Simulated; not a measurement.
Reactions of `F[CH2][GeH3]`.

Program: an electronic-structure code. Geometries: PBE0-D4/def2-TZVP. ΔE: electronic, gas phase. CCSD(T)/CBS adds triple-zeta CCSD(T) − MP2 to the extrapolated MP2 energy (def2 sets, frozen cores). This one scheme is used for every species. For Ge outer-core shells are correlated without core-valence functions, which leaves a few kJ/mol of doubt a bond. Scalar relativity is left out up to krypton. Each species was taken in one conformer, which may not be the lowest.

Problem. Order these by ΔE at CCSD(T)/CBS, lowest first. (Estimate.)
A. `F[CH2][GeH3]` + CH₃NH₂ → `C[NH][GeH3]` + `CF`
B. `F[CH2][GeH3]` + `C1=CN1` → `[GeH3][CH2]N1C=C1` + H–F
C. `F[CH2][GeH3]` + CH₃NH₂ → `CN[CH2][GeH3]` + H–F
D. `F[CH2][GeH3]` + `BS` → `B[S][GeH3]` + `CF`
E. `F[CH2][GeH3]` + `NC=O` → `O=CNCF` + GeH₄

Solution. D (-70.9 kJ/mol), B (-53.0 kJ/mol), C (-41.8 kJ/mol), A (-29.3 kJ/mol), E (+2.5 kJ/mol).

Largest T1 diagnostic: 0.016, for `NC=O`.

Wall-clock times of runs on species here: PBE0-D4/def2-TZVP vibrational analysis (11 runs), 1.2 s to 2.8 min each. They ran on 2 to 4 threads of various AMD EPYC and Arm Neoverse processors (where recorded). Some shared hosts; development build.
